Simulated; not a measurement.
The structure below was handed to an optimiser as a first guess. [H8NSi3]+ (intended: bonds 8 H–Si, 3 N–Si), bond N2-Si3 stretched by 0.5 A.

```xyz
12

Si    -1.6138     1.1112    -0.0670
N     -0.1817     0.2601    -0.0005
Si    -0.0890    -2.0649    -0.1193
Si     1.4370     1.0982     0.1715
H     -2.1344     1.5821    -1.3386
H     -2.3691     1.4194     1.1389
H      0.4345    -2.3337    -1.4482
H     -1.4895    -2.4488     0.0488
H      0.7747    -2.4614     0.9821
H      1.8892     0.7545     1.5125
H      1.0721     2.5045     0.0256
H      2.2705     0.5789    -0.9058
```
Charge +1, spin multiplicity 1.

Question: Where does a relaxation with B3LYP (VWN5)/def2-TZVP, restricted take it?

Answer: After 16 energy evaluations the energy has fallen by 41.5 kcal/mol and the intended bonds are there. Against the start: Newly counted as bonds: N2–Si3 (2.33 → 1.83 Å). The end point (C2v): minimum.

Final geometry:
Distances (Å): Si1–N2 1.641, Si1–H5 1.466, Si1–H6 1.466, N2–Si3 1.827, N2–Si4 1.826, Si3–H7 1.472, Si3–H8 1.474, Si3–H9 1.472, Si4–H10 1.472, Si4–H11 1.474, Si4–H12 1.472; angles (°): N2–Si1–H5 119.6, N2–Si1–H6 119.6, H5–Si1–H6 120.8, Si1–N2–Si3 121.7, Si1–N2–Si4 121.7, Si3–N2–Si4 116.6, N2–Si3–H7 106.1, N2–Si3–H8 105.3, N2–Si3–H9 106.1, H7–Si3–H8 112.9, H7–Si3–H9 112.7, H8–Si3–H9 113.0, N2–Si4–H10 106.1, N2–Si4–H11 105.3, N2–Si4–H12 106.1, H10–Si4–H11 112.9, H10–Si4–H12 112.7, H11–Si4–H12 113.0.

Bonds are judged by distance (1.2 times the sum of covalent radii, 1.32 for bridging hydrogen, 1.5 where pieces are held stiffly; atoms across a flat four-ring of two O, N, S or halogen bridges, and doubly bridged s-block atoms, are not joined).
